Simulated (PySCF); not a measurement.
Distorted geometries of Bi(CH3)2F3

Bi(CH3)2F3 (singlet). PySCF 2.14.0, RKS PBE, Bi def2-SVP with ECP60, C def2-SVP, H def2-SVP, F def2-SVP; non-relativistic Hamiltonian with scalar-relativistic core potentials where named; density fitting; no spin-orbit coupling. Relaxed geometry:

```xyz
12

Bi    0.0000    0.0000    0.0000
C     0.0000    0.0000    2.2559
H    -0.7803    0.7340    2.5184
H    -0.2455   -1.0428    2.5184
H     1.0258    0.3087    2.5184
C     0.0000    0.0000   -2.2559
H    -0.7803    0.7340   -2.5184
H     1.0258    0.3087   -2.5184
H    -0.2455   -1.0428   -2.5184
F     2.0059    0.5872    0.0000
F    -1.5115    1.4436    0.0000
F    -0.4944   -2.0308    0.0000
```

Q: Order these distorted geometries by energy above the relaxed one, lowest first.
A.
```xyz
12

Bi   -0.1077   -0.0414    0.0084
C    -0.0858   -0.0292    2.2491
H    -0.8388    0.6587    2.5468
H    -0.2373   -1.0823    2.5287
H     1.0589    0.3805    2.4854
C    -0.0043   -0.0169   -2.2839
H    -0.6253    0.8205   -2.4916
H     1.0435    0.2112   -2.4972
H    -0.2749   -1.0240   -2.6009
F     2.0394    0.5834   -0.0103
F    -1.5206    1.5101   -0.0057
F    -0.4470   -1.9708    0.0712
```
B.
```xyz
12

Bi   -0.0760   -0.1398    0.3255
C    -0.0903   -0.1505    2.2021
H    -1.0201    0.8512    2.5274
H    -0.2023   -1.0651    2.5513
H     1.2170    0.4768    2.5212
C     0.0153   -0.1831   -2.4324
H    -0.6058    0.6925   -2.5661
H     0.9291    0.4785   -2.3436
H    -0.1883   -1.0132   -2.6523
F     2.0544    0.5162    0.0967
F    -1.6180    1.5615   -0.2051
F    -0.4150   -2.0250   -0.0246
```
C.
```xyz
12

Bi    0.1679   -0.0531   -0.0707
C    -0.1848   -0.0995    2.2375
H    -0.7038    0.7848    2.5011
H    -0.3243   -0.9910    2.4420
H     0.9681    0.2801    2.5415
C    -0.0510    0.0464   -2.1938
H    -0.7583    0.7704   -2.4573
H     0.9643    0.2157   -2.6349
H    -0.1760   -1.0482   -2.4543
F     2.1130    0.6911    0.2415
F    -1.4840    1.4051   -0.0060
F    -0.5311   -2.0018   -0.1465
```

A: A (0.70 eV), C (1.92 eV), B (7.19 eV).

Q: Which forces (eV/Å) act in the one that lies 0.70 eV up?

A: 
```
Bi   2.64  3.59 -0.49
C    3.97  0.26  0.26
H   -1.11  0.95  0.44
H   -0.03 -0.08  0.06
H   -2.81 -1.04 -0.58
C    1.00 -0.59  0.84
H   -1.19  0.87 -0.51
H    0.44  0.04  0.17
H   -0.46 -0.27 -0.16
F   -1.71 -0.51  0.07
F   -0.08 -0.18 -0.06
F   -0.66 -3.04 -0.05
```
Forces carry noise of the integration grid, about 0.01 to 0.03 eV/Å.

No frequency check is given that shows the relaxed geometry to be a minimum, and it was reached by following one of several unstable modes of a saddle point.

Cost: 4 timed runs behind this (inputs of 12 atoms) took 9 s to 2.2 min of wall time each, on 2 threads of AMD EPYC 7R43 (Zen 3). The hosts were shared, so the times are rough.
